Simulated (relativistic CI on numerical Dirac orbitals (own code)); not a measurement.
Calculated at this level of theory: Dirac-Coulomb-Breit CI, separate exchange-only KLI orbitals for each configuration, QED by a radiative potential, unscaled Slater integrals (own radial code, finite nucleus).

The strongest absorption lines from the ground level of an ion, among the configurations computed and to levels below about 7810 eV (vacuum wavelength in nm, gf): 0.19085 (3.6), 0.23335 (0.73), 0.23348 (0.64), 0.23380 (0.54), 0.43250 (1.9), 0.43327 (0.49), 1.3117 (1.2), 1.3220 (0.73).

Which ion is it?
A. Hs91+
B. Hs87+
C. Md82+
D. Hs89+

D. Hs89+ has 19 electrons and the ground level 3s²3p⁶3d ²D3/2; the strongest line goes to 3s²3p⁶4f ²F°5/2. The pattern of lines fixes the number of electrons, and along that sequence the line energies rise steadily with the charge (about as its square where n changes within one kind of shell, about linearly where n is kept but much faster in heavy ions where fine structure, which grows about as Z⁴, sets the gap, and irregularly where shells cross), which fixes Z. Configurations outside the model, such as inner-shell arrays, can give stronger lines. At this charge energies of transitions that change n are usually good to better than 1 %, and those within a shell (Δn = 0) to a few per cent.

LS names give the leading component of a level, which can be under half, so a name can repeat, a term be missing and a line seem to break the LS rules.

The run behind this took 0.49 s of wall time on one thread of Arm Neoverse V2. The host was shared with other jobs.
